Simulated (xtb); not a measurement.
xtb input (GFN-FF):

```bash
xtb mol.xyz --gfnff --opt tight --chrg 0 --uhf 0
```
mol.xyz:
```
7

O      1.55919653    -0.41113020    -0.18678721
Si     0.00965688     0.00056836    -0.01004331
O     -0.89552179    -1.32599990     0.20733186
F     -0.21079318     0.99841460     1.20561488
F     -0.40715388     0.80802031    -1.30289704
H      1.92006693    -1.12628560     0.34196098
H     -1.80313751    -1.24254486     0.50982744
```

Output:

```
           -------------------------------------------------
          |                Calculation Setup                |
           -------------------------------------------------

          ==================== Thresholds ====================
          CN  :   150.00000
          rep :   500.00000
          disp:  2500.00000
          HB1 :   250.00000
          HB2 :   450.00000

          Pauling EN used:
          Z : 1  EN :  2.20
          Z : 8  EN :  3.44
          Z : 9  EN :  3.98
          Z :14  EN :  1.90
          electric field strengths (au): 0.000

           -------------------------------------------------
          |           Force Field Initialization            |
           -------------------------------------------------

          distances ...
          ----------------------------------------
          generating topology and atomic info file ...
          pair mat ...
          computing topology distances matrix with Floyd-Warshall algo ...
          making topology EEQ charges ...
          #fragments for EEQ constrain: 1
          ----------------------------------------
          generating topology and atomic info file ...
          pair mat ...
          computing topology distances matrix with Floyd-Warshall algo ...
          making topology EEQ charges ...
          #fragments for EEQ constrain: 1
          rings ...
          # BATM   14
          # H in HB   2

  atom   neighbors  erfCN metchar sp-hybrid imet pi  qest     coordinates
    1  O       2    1.92   0.00         3    0    0  -0.428    2.946454   -0.776923   -0.352977
    2  Si      4    3.50   0.01         3    0    0   0.755    0.018249    0.001074   -0.018979
    3  O       2    1.92   0.00         3    0    0  -0.428   -1.692291   -2.505777    0.391800
    4  F       1    0.98   0.00         0    0    0  -0.258   -0.398341    1.886730    2.278282
    5  F       1    0.98   0.00         0    0    0  -0.258   -0.769409    1.526937   -2.462119
    6  H       1    0.98   0.01         0    0    0   0.308    3.628401   -2.128371    0.646213
    7  H       1    0.98   0.01         0    0    0   0.308   -3.407436   -2.348069    0.963434

          #atoms :   7
          #bonds :   6
          #angl  :   8
          #tors  :   6
          #nmol  :   1
          #optfrag :   1
           -------------------------------------------------
          |                   G F N - F F                   |
          |          A general generic force-field          |
          |                  Version 1.0.3                  |
           -------------------------------------------------
          Number of HB bonds (bound hydrogen)     36
[...]
 optimizer setup                ...        0 min,  0.000 sec (  2.576%)
 model hessian                  ...        0 min,  0.000 sec (  5.997%)
 ANC generation                 ...        0 min,  0.000 sec (  6.433%)
 coordinate transformation      ...        0 min,  0.000 sec (  1.679%)
 single point calculation       ...        0 min,  0.001 sec ( 31.231%)
 optimization log               ...        0 min,  0.000 sec ( 16.451%)
 hessian update                 ...        0 min,  0.000 sec (  1.655%)
 rational function              ...        0 min,  0.000 sec ( 17.606%)

================
 final structure:
================
7
 xtb: 6.7.1
O            1.55319794939287       -0.51938475389801       -0.23437568227373
Si           0.01179230512746       -0.02415205654127       -0.02348038281631
O           -0.97725407951115       -1.28834567082670        0.26120902813852
F           -0.04959340238949        0.92108478310838        1.23371604439331
F           -0.52887084088514        0.76259855355826       -1.27840587813138
H            2.09959910694050       -0.93801766009818        0.44621461624392
H           -1.93655705867504       -1.21274048530247        0.36012985444568

 Bond Distances (Angstroems)
 ---------------------------
O1-Si2=1.6327        O1-H6=0.9680         Si2-O1=1.6327        Si2-O3=1.6302        Si2-F4=1.5741        Si2-F5=1.5767
O3-Si2=1.6302        O3-H7=0.9673         F4-Si2=1.5741        F5-Si2=1.5767        H6-O1=0.9680         H7-O3=0.9673
 O  H  Rav=0.9677 sigma=0.0003  Rmin=0.9673  Rmax=0.9680     2
 Si O  Rav=1.6314 sigma=0.0013  Rmin=1.6302  Rmax=1.6327     2
 Si F  Rav=1.5754 sigma=0.0013  Rmin=1.5741  Rmax=1.5767     2

 selected bond angles (degree)
 --------------------
H6-O1-Si2=124.98               O3-Si2-O1=111.11               F4-Si2-O1=108.79               F4-Si2-O3=107.61
F5-Si2-O1=111.86               F5-Si2-O3=108.54               F5-Si2-F4=108.82               H7-O3-Si2=123.98

 selected dihedral angles (degree)
 ---------------------------------
O3-Si2-O1-H6=294.93           F4-Si2-O1-H6= 53.21           F5-Si2-O1-H6=173.46           H7-O3-Si2-O1=183.81
H7-O3-Si2-F4= 64.81           H7-O3-Si2-F5=307.20
           -------------------------------------------------
          |                Final Singlepoint                |
           -------------------------------------------------
         :::::::::::::::::::::::::::::::::::::::::::::::::::::
         ::                     SUMMARY                     ::
         :::::::::::::::::::::::::::::::::::::::::::::::::::::
         :: total energy              -0.778482294949 Eh    ::
         :: gradient norm              0.000197370781 Eh/a0 ::
         ::.................................................::
         :: bond energy               -0.648465039940 Eh    ::
         :: angle energy               0.010958921026 Eh    ::
         :: torsion energy             0.000032993587 Eh    ::
         :: repulsion energy           0.073319066104 Eh    ::
         :: electrostat energy        -0.212255227969 Eh    ::
         :: dispersion energy         -0.002071996432 Eh    ::
         :: HB energy                  0.000000000000 Eh    ::
         :: XB energy                  0.000000000000 Eh    ::
         :: bonded atm energy         -0.000001011327 Eh    ::
         :: external energy            0.000000000000 Eh    ::
         :: add. restraining           0.000000000000 Eh    ::
         :: total charge              -0.000000000000 e     ::
         :::::::::::::::::::::::::::::::::::::::::::::::::::::

           -------------------------------------------------
          |                Property Printout                |
           -------------------------------------------------

molecular dipole:
                 x           y           z       tot (Debye)
 q only:       -0.030      -0.892       0.473       2.566
           -------------------------------------------------
          |                Geometry Summary                 |
           -------------------------------------------------

      molecular mass/u    :      100.0969964
   center of mass at/Å    :       -0.0127837       0.0021831      -0.0026617
  moments of inertia/u·Å² :        0.1218172E+03   0.1281621E+03   0.1303327E+03
rotational constants/cm⁻¹ :        0.1383846E+00   0.1315337E+00   0.1293431E+00

 * 6 selected distances

     #   Z          #   Z                                           value/Å
     1   8 O        2  14 Si                                      1.6326862 (max)
     2  14 Si       3   8 O                                       1.6301677
     2  14 Si       4   9 F                                       1.5740979
     2  14 Si       5   9 F                                       1.5767472
     1   8 O        6   1 H                                       0.9679933
     3   8 O        7   1 H                                       0.9673489 (min)

 * 3 distinct bonds (by element types)

   Z      Z             #   av. dist./Å        max./Å        min./Å
   1 H    8 O           2     0.9676711     0.9679933     0.9673489
   8 O   14 Si          2     1.6314269     1.6326862     1.6301677
   9 F   14 Si          2     1.5754225     1.5767472     1.5740979
Note: The following floating-point exceptions are signalling: IEEE_UNDERFLOW_FLAG IEEE_DENORMAL
normal termination of xtb

optimized geometry written to: xtbopt.xyz

           -------------------------------------------------
          | TOTAL ENERGY               -0.778482294949 Eh   |
          | GRADIENT NORM               0.000197370781 Eh/α |
           -------------------------------------------------
########################################################################
[WARNING] Runtime exception occurred
-1- gfnff_setup: Could not read topology file.
########################################################################

------------------------------------------------------------------------
------------------------------------------------------------------------
 total:
 SCF:
 ANC optimizer:
```
